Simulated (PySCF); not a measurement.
# Why did this PySCF run fail?

```python
from pyscf import gto, scf, mp

mol = gto.M(
    atom='At 0 0 0; Cl 0 0 2.275',
    basis='def2-svp',
    ecp={'At': 'def2-svp'},
    charge=0,
    spin=0,
    verbose=4,
)
mf = scf.RHF(mol)
mf = mf.density_fit(auxbasis='cc-pvdz-jkfit')
mf.kernel()
mp.MP2(mf).kernel()
mf.dip_moment()
print('orbital energies (hartree):', mf.mo_energy[..., max(0, mol.nelec[1]-3):mol.nelec[0]+3].round(4))
```

```bash
$ python input.py
```

The log, shortened:

```
[earlier lines left out]
  File "pyscf/scf/hf.py", line 2176, in get_veff
    vj, vk = self.get_jk(mol, dm, hermi)
             ^^^^^^^^^^^^^^^^^^^^^^^^^^^
  File "pyscf/df/df_jk.py", line 175, in get_jk
    vj, vk = self.with_df.get_jk(dm, hermi, with_j, with_dfk,
             ^^^^^^^^^^^^^^^^^^^^^^^^^^^^^^^^^^^^^^^^^^^^^^^^
  File "pyscf/df/df.py", line 263, in get_jk
    return df_jk.get_jk(self, dm, hermi, with_j, with_k, direct_scf_tol)
           ^^^^^^^^^^^^^^^^^^^^^^^^^^^^^^^^^^^^^^^^^^^^^^^^^^^^^^^^^^^^^
  File "pyscf/df/df_jk.py", line 362, in get_jk
    for eri1 in dfobj.loop(blksize):
                ^^^^^^^^^^^^^^^^^^^
  File "pyscf/df/df.py", line 216, in loop
    self.build()
  File "pyscf/df/df.py", line 158, in build
    auxmol = self.auxmol = addons.make_auxmol(self.mol, self.auxbasis)
                           ^^^^^^^^^^^^^^^^^^^^^^^^^^^^^^^^^^^^^^^^^^^
  File "pyscf/df/addons.py", line 276, in make_auxmol
    pmol._basis = pmol.format_basis(_basis)
                  ^^^^^^^^^^^^^^^^^^^^^^^^^
  File "pyscf/gto/mole.py", line 458, in format_basis
    _basis = basis_converter(symb, atom_basis)
             ^^^^^^^^^^^^^^^^^^^^^^^^^^^^^^^^^
  File "pyscf/gto/mole.py", line 493, in converter
    _basis = load(raw_basis, _std_symbol_without_ghost(symb))
             ^^^^^^^^^^^^^^^^^^^^^^^^^^^^^^^^^^^^^^^^^^^^^^^^
  File "pyscf/gto/mole.py", line 486, in load
    _basis = basis.load(basis_name, symb)
             ^^^^^^^^^^^^^^^^^^^^^^^^^^^^
  File "pyscf/gto/basis/__init__.py", line 740, in load
    raise BasisNotFoundError(
pyscf.lib.exceptions.BasisNotFoundError: Basis set not found for At in cc-pvdz-jkfit
```

**Question.** Which setting is at fault, why, and what does a mended input give?

**Answer.** The density fitting (cc-pvdz-jkfit): this auxiliary basis does not cover every element. With this edit
```diff
- mf = mf.density_fit(auxbasis='cc-pvdz-jkfit')
```
the run finishes: E(SCF) = -720.682330 Eh, 10 cycles, E(MP2) − E(SCF) = -0.25710 Eh, μz(SCF) = -1.95 D.

Stability towards an unrestricted solution was not tested. The bond length is a typed value, not an optimised one.
